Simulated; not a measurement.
Calculated with an electronic-structure code (gas phase, PBE0-D4/def2-TZVP geometries, no zero-point term in ΔE). CCSD(T)/CBS is the MP2 limit (def2-TZVPP, def2-QZVPP) plus CCSD(T) − MP2 in def2-TZVPP, frozen cores. Functionals use def2-TZVPP. B3LYP here is the variant with VWN-RPA as its local correlation; programs differ in this. def2 core potentials past Kr. For Sn outer-core shells are correlated without core-valence functions, which leaves a few kJ/mol of doubt a bond. Each species was taken in one conformer, which may not be the lowest.

Consider the formal exchange of groups at the Sn–C bond: `C=[CH][SnH2][CH3]` + `CN(C)[SiH2]S` → `[CH3][SnH2][SiH2]S` + `C=CN(C)C`.

CCSD(T)/CBS gives +0.40 eV.

Q: Another level gave +0.45 eV. Which?
A. ωB97X-V/def2-TZVPP
B. B3LYP/def2-TZVPP
C. PBE/def2-TZVPP
D. HF/def2-TZVPP

A: D. HF/def2-TZVPP 0.45, ωB97X-V 0.31, PBE 0.07, B3LYP 0.24 eV.

Largest T1 diagnostic among the species: 0.012.

From PBE to PBE0 (25 % exact exchange), in def2-TZVPP and without D4, ΔE moves by +0.06 eV.

CCSD(T)/CBS has its own doubt, a few kJ/mol and more with outer-core shells, so smaller differences from it don't rank the levels.

Wall times of runs on species here (12 to 14 atoms): PBE0-D4/def2-TZVPP single point (4 runs), 2 to 4 s each; CCSD(T)/def2-TZVPP single point (4 runs), 96 s to 14 min each. They ran on 4 threads of various Arm Neoverse and Intel Xeon processors. The hosts were shared with other jobs. The program was a development build.
